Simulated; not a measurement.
Results of a calculation; reference values are marked as such.
Species: As III. Configuration: [Ar] 3d10 4s1 4p2 (not the ground configuration).

Code: a radial shooting solver on a logarithmic mesh with Libxc functionals. Model: scalar-relativistic Kohn-Sham, exchange-only LDA, spin-polarised, spherical densities, finite nucleus; open shells are filled with parallel spins first; Fermi nuclear charge, rms radius 4.0968 fm.

Energy parts (hartree):
| part | energy |
|---|---|
| total | -2253.58853 |
| kinetic | 2298.24359 |
| electron-nucleus | -5415.09379 |
| Hartree | 940.35739 |
| exchange | -77.09573 |

Orbitals (lengths in bohr, moments of r in powers of bohr; r(90%) holds 90 % of the orbital's charge):
| orbital | occ. | eigenvalue (hartree) | r(90%) | <1/r> | <r^4> | <r^2> |
|---|---|---|---|---|---|---|
| 1s up | 1 | -430.6646 | 0.0814 | 33.42 | 0.00002009 | 0.002794 |
| 1s down | 1 | -430.6562 | 0.0814 | 33.42 | 0.00002009 | 0.002794 |
| 2s up | 1 | -55.30604 | 0.314 | 7.355 | 0.004096 | 0.04865 |
| 2s down | 1 | -55.30225 | 0.314 | 7.355 | 0.004096 | 0.04865 |
| 2p up | 3 | -48.64184 | 0.290 | 7.216 | 0.002984 | 0.03854 |
| 2p down | 3 | -48.63628 | 0.290 | 7.215 | 0.002984 | 0.03854 |
| 3s up | 1 | -7.73504 | 0.897 | 2.381 | 0.2774 | 0.4151 |
| 3s down | 1 | -7.72421 | 0.895 | 2.383 | 0.2743 | 0.4136 |
| 3p up | 3 | -5.67520 | 0.951 | 2.230 | 0.3508 | 0.4504 |
| 3p down | 3 | -5.66178 | 0.946 | 2.234 | 0.3432 | 0.4471 |
| 3d up | 5 | -2.27746 | 1.14 | 1.904 | 0.7974 | 0.5855 |
| 3d down | 5 | -2.25338 | 1.12 | 1.923 | 0.7103 | 0.5616 |
| 4s up | 1 | -1.28090 | 2.64 | 0.7321 | 20.67 | 3.664 |
| 4s down | 0 | -1.09049 | 2.64 | 0.7495 | 20.71 | 3.607 |
| 4p up | 2 | -0.88049 | 3.13 | 0.6159 | 40.73 | 5.076 |
| 4p down | 0 | -0.68354 | 3.28 | 0.6125 | 49.18 | 5.391 |
| 5s up | 0 | -0.39551 | 6.07 | 0.3127 | 585.6 | 20.14 |
| 4d up | 0 | -0.38681 | 4.88 | 0.3994 | 238.3 | 12.01 |
| 5s down | 0 | -0.32020 | 6.95 | 0.2665 | 992.2 | 26.10 |
| 5p up | 0 | -0.29064 | 7.35 | 0.2604 | 1253 | 29.31 |
| 4d down | 0 | -0.25508 | 6.64 | 0.3011 | 789.3 | 21.26 |
| 5p down | 0 | -0.24176 | 8.51 | 0.2207 | 2233 | 39.23 |
| 4f up | 0 | -0.14878 | 10.1 | 0.1766 | 4293 | 51.09 |
| 4f down | 0 | -0.12630 | 12.8 | 0.1290 | 11080 | 86.36 |

The highest occupied level is 4p up at -23.959 eV. The configuration is held as typed, so some empty levels lie below it. The spin density at the nucleus is 26.98 e/bohr^3 (1s -0.02, 2s 0.13, 3s -0.37, 4s 27.24).

The calculation behind this took 0.18 s of wall time on one thread (processor not recorded).
